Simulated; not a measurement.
Question: Spin polarisation of the 6d3 shell in neutral dubnium. Start: [Rn] 5f14 6d(up 1.5, down 1.5) 7s2; electrons of 6d are moved from spin down to spin up, other shells keep equal spins. Calculated with a radial shooting solver on a logarithmic mesh with Libxc functionals: scalar-relativistic Kohn-Sham, r2SCAN, spin-polarised, spherical densities, finite nucleus; meta-GGA in the generalised Kohn-Sham scheme; Fermi nuclear charge, rms radius of each element as measured or else 0.836 A^(1/3) + 0.57 fm. Estimate the energy gained and the exchange splitting at a moment of 3 Bohr magnetons.

Answer: At moment 3 the spin-polarisation energy is -1.572 eV and the 6d exchange splitting 2.108 eV, that is 0.703 eV per Bohr magneton; E = -I m^2/4 would give I = 0.699 eV.

Run times: two timed runs behind this took 0.33 s of wall time each, on one thread (processor not recorded).
